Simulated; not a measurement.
Program: an electronic-structure code. Geometries: PBE0-D4/def2-TZVP. ΔE: electronic, gas phase. CBS: MP2 limit from def2 TZ/QZ plus the TZ coupled-cluster correction, frozen cores. This one scheme is used for every species. DFT in def2-TZVPP. B3LYP here is the variant with VWN-RPA as its local correlation; programs differ in this. For Br outer-core shells are correlated without core-valence functions, which leaves a few kJ/mol of doubt a bond. Scalar relativity is left out up to krypton. One conformer a species, not always the lowest.

Consider the cleavage of the B–B bond: `CBB(N)Br` + HCl → `NB(Cl)Br` + `BC`.

```json
{"level": "LDA (SPW92)", "ΔE (kcal/mol)": "-19.2", "difference from CCSD(T)/CBS": "1.4"}
{"level": "PBE-D4", "ΔE (kcal/mol)": "-19.2", "difference from CCSD(T)/CBS": "1.4"}
{"level": "BLYP-D4", "ΔE (kcal/mol)": "-20.0", "difference from CCSD(T)/CBS": "0.6"}
{"level": "B3LYP-D4", "ΔE (kcal/mol)": "-20.6", "difference from CCSD(T)/CBS": "0.0"}
{"level": "BHLYP-D4", "ΔE (kcal/mol)": "-21.7", "difference from CCSD(T)/CBS": "-1.1"}
{"level": "CAM-B3LYP-D4", "ΔE (kcal/mol)": "-21.1", "difference from CCSD(T)/CBS": "-0.5"}
{"level": "ωB97X-V", "ΔE (kcal/mol)": "-21.3", "difference from CCSD(T)/CBS": "-0.7"}
{"level": "BLYP", "ΔE (kcal/mol)": "-20.5", "difference from CCSD(T)/CBS": "0.1"}
{"level": "BHLYP", "ΔE (kcal/mol)": "-22.2", "difference from CCSD(T)/CBS": "-1.6"}
{"level": "RPA@PBE/def2-TZVPP", "ΔE (kcal/mol)": "-20.4", "difference from CCSD(T)/CBS": "0.2"}
{"level": "HF/def2-SVP", "ΔE (kcal/mol)": "-25.6", "difference from CCSD(T)/CBS": "-5.0"}
{"level": "MP2/def2-SVP", "ΔE (kcal/mol)": "-25.1", "difference from CCSD(T)/CBS": "-4.5"}
{"level": "HF/def2-TZVPP", "ΔE (kcal/mol)": "-23.5", "difference from CCSD(T)/CBS": "-2.9"}
{"level": "SCS-MP2/def2-TZVPP", "ΔE (kcal/mol)": "-22.6", "difference from CCSD(T)/CBS": "-2.0"}
{"level": "MP2/CBS(def2)", "ΔE (kcal/mol)": "-22.8", "difference from CCSD(T)/CBS": "-2.2"}
{"level": "CCSD/CBS(def2)", "ΔE (kcal/mol)": "-20.7", "difference from CCSD(T)/CBS": "-0.1"}
{"level": "CCSD(T)/CBS", "ΔE (kcal/mol)": "-20.6", "difference from CCSD(T)/CBS": "0"}
```

Largest T1 diagnostic among the species: 0.010.

From PBE to PBE0 (25 % exact exchange), in def2-TZVPP and without D4, ΔE moves by −0.9 kcal/mol. At CCSD(T), def2-SVP lies −2.6 kcal/mol from the extrapolated value and def2-TZVPP +0.0 kcal/mol.

CCSD(T)/CBS has its own doubt, a few kJ/mol and more with outer-core shells, so smaller differences from it don't rank the levels.

Wall-clock times of runs on species here (2 to 11 atoms): PBE-D4/def2-TZVPP single point (4 runs), 0.25 to 2.9 s each; CCSD(T)/def2-SVP single point (4 runs), 0.1 to 12 s each; BLYP-D4/def2-TZVPP single point (4 runs), 0.2 to 2.5 s each; B3LYP-D4/def2-TZVPP single point (4 runs), 0.25 to 6 s each; PBE0-D4/def2-TZVP relaxation (4 runs), 0.65 to 49 s each; PBE0-D4/def2-TZVP vibrational analysis (4 runs), 1.5 s to 3.3 min each. They ran on 2 to 4 threads of Arm Neoverse V1 (where recorded). Some hosts were shared, and the program was a development build.
